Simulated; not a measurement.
Computed with an electronic-structure code on PBE0-D4/def2-TZVP structures; ΔE is electronic, products minus reactants. CCSD(T)/CBS adds triple-zeta CCSD(T) − MP2 to the extrapolated MP2 energy (def2 sets, frozen cores). This one scheme is used for every species. Functionals use def2-TZVPP. B3LYP here is the variant with VWN-RPA as its local correlation; programs differ in this. HSE06 is defined as in plane-wave codes. Each species was taken in one conformer, which may not be the lowest.

Reaction (ligand exchange at the Si–C bond): `C[Si](N)(F)Cl` + NH₃ → `N[Si](N)(F)Cl` + CH₄

```csv
level,ΔE (kJ/mol),difference from CCSD(T)/CBS
LDA (SPW92),-69.4,0.9
PBE-D4,-64.7,5.6
BLYP-D4,-70.6,-0.3
r2SCANh-D4,-72.7,-2.4
HSE06-D4,-67.7,2.6
ωB97X-V,-70.2,0.1
B2PLYP,-73.5,-3.2
PBE,-64.9,5.4
revPBE,-63.3,7.0
r2SCAN,-72.4,-2.1
B3LYP,-73.2,-2.9
r2SCAN0,-73.7,-3.4
HSE06,-68.1,2.2
HF/def2-TZVPP,-81.6,-11.3
MP2/def2-TZVPP,-71.9,-1.6
CCSD/def2-TZVPP,-71.8,-1.5
CCSD(T)/CBS,-70.3,0
```

Largest T1 diagnostic among the species: 0.010.

From PBE to PBE0 (25 % exact exchange), in def2-TZVPP and without D4, ΔE moves by −3.2 kJ/mol. Leaving LDA and LC-ωPBE aside and taking each functional with its dispersion term where it has one, the values, not all of them listed here, spread over 12.2 kJ/mol, from BHLYP-D4 to PBE-D4. LDA lies −4.6 kJ/mol from PBE without D4. In def2-TZVPP, CCSD(T) changes the Hartree–Fock value by +11.2 kJ/mol (the triples alone add +1.3 kJ/mol) and MP2 changes it by +9.7 kJ/mol.

CCSD(T)/CBS has its own doubt, a few kJ/mol and more with outer-core shells, so smaller differences from it don't rank the levels.

Wall times of runs on species here (4 to 10 atoms): LC-wPBE/def2-TZVPP single point, 0.75 s on 2 threads; PBE-D4/def2-TZVPP single point (4 runs), 0.3 to 3.5 s each on 2 to 4 threads; HSE06-D4/def2-TZVPP single point, 4.5 s on 4 threads; PBE0-D4/def2-TZVP vibrational analysis (4 runs), 1.7 s to 3.4 min each on 2 to 4 threads. They ran on AMD EPYC 7R13 or Intel Xeon Platinum 8581C (where recorded). Some hosts were shared, so the times are rough. The program was a development build.
